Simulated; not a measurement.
C, configuration [He] 2s1 2p2 3s1 (not the ground configuration).

Calculated with a radial shooting solver on a logarithmic mesh with Libxc functionals: scalar-relativistic Kohn-Sham, BLYP, spin-polarised, spherical densities, finite nucleus; open shells are filled with parallel spins first; Fermi nuclear charge, rms radius 2.4702 fm.

Energy parts (eV):
total: -1017.158
kinetic: 1016.233
electron-nucleus: -2337.663
Hartree: 441.467
exchange-correlation: -137.194

Orbitals (lengths in bohr, moments of r in powers of bohr; r(90%) holds 90 % of the orbital's charge):
1s up: occ. 1; eigenvalue (eV) -283.0017; <r^2> 0.09942; <r^4> 0.02624; r(90%) 0.486
1s down: occ. 1; eigenvalue (eV) -281.3612; <r^2> 0.09879; <r^4> 0.02574; r(90%) 0.485
2s up: occ. 1; eigenvalue (eV) -21.6433; <r^2> 2.504; <r^4> 11.60; r(90%) 2.28
2p up: occ. 2; eigenvalue (eV) -12.8637; <r^2> 2.789; <r^4> 17.33; r(90%) 2.49
3s up: occ. 1; eigenvalue (eV) -2.0768; <r^2> 35.53; <r^4> 2071; r(90%) 8.35

The highest occupied level is 3s up at -2.077 eV. The density falls to 0.001 e/bohr^3 at r = 4.25 bohr. The spin density at the nucleus is 3.927 e/bohr^3 (1s -0.114, 2s 3.769, 3s 0.272).

Run time: the calculation behind this took 0.44 s (wall time) on one thread (processor not recorded).
